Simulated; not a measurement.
Consider the redistribution: `F[SiH2][GeH3]` + `BC([SiH3])=S` → `[SiH3][C](=S)[GeH3]` + `B[SiH2]F`.

Program: an electronic-structure code. Geometries: PBE0-D4/def2-TZVP. ΔE: electronic, gas phase. CCSD(T)/CBS is the MP2 limit (def2-TZVPP, def2-QZVPP) plus CCSD(T) − MP2 in def2-TZVPP, frozen cores. DFT in def2-TZVPP. For Ge outer-core shells are correlated without core-valence functions, which leaves a few kJ/mol of doubt a bond. Scalar relativity is left out up to krypton. Close contacts that the SMILES don't draw, and that count in the energies: S···B 2.10 Å in `BC([SiH3])=S`.

| level | ΔE (kJ/mol) |
| --- | --- |
| PBE-D4 | 114.9 |
| ωB97X-V | 90.4 |
| PBE0 | 109.2 |
| SCS-MP2/def2-TZVPP | 81.3 |
| CCSD(T)/def2-TZVPP | 87.2 |
| SCS-MP2/def2-QZVPP | 82.1 |
| HF/CBS(def2) | 63.0 |
| MP2/CBS(def2) | 93.6 |

Question: What does CCSD(T)/CBS give? (An estimate is asked.)

Answer: the program gave: +88.9 kJ/mol. The listed levels differ from it by 26.0, 1.5, 20.3, -7.6, -1.7, -6.8, -25.9, 4.7 kJ/mol.

Largest T1 diagnostic among the species: 0.020.

In def2-TZVPP, CCSD(T) changes the Hartree–Fock value by +24.7 kJ/mol (the triples alone add +5.6 kJ/mol) and MP2 changes it by +29.4 kJ/mol. From PBE to PBE0 (25 % exact exchange), in def2-TZVPP and without D4, ΔE moves by −7.4 kJ/mol.

CCSD(T)/CBS has its own doubt, a few kJ/mol and more with outer-core shells, so smaller differences from it don't rank the levels.

Wall-clock times of runs on species here (7 to 10 atoms): PBE-D4/def2-TZVPP single point (4 runs), 1.1 to 3.4 s each on 2 to 4 threads; PBE0-D4/def2-TZVP vibrational analysis (3 runs), 31 s to 2.5 min each on 2 threads. They ran on Arm Neoverse V1 or Intel Xeon Platinum 8488C (where recorded). Some hosts were shared, and the program was a development build.
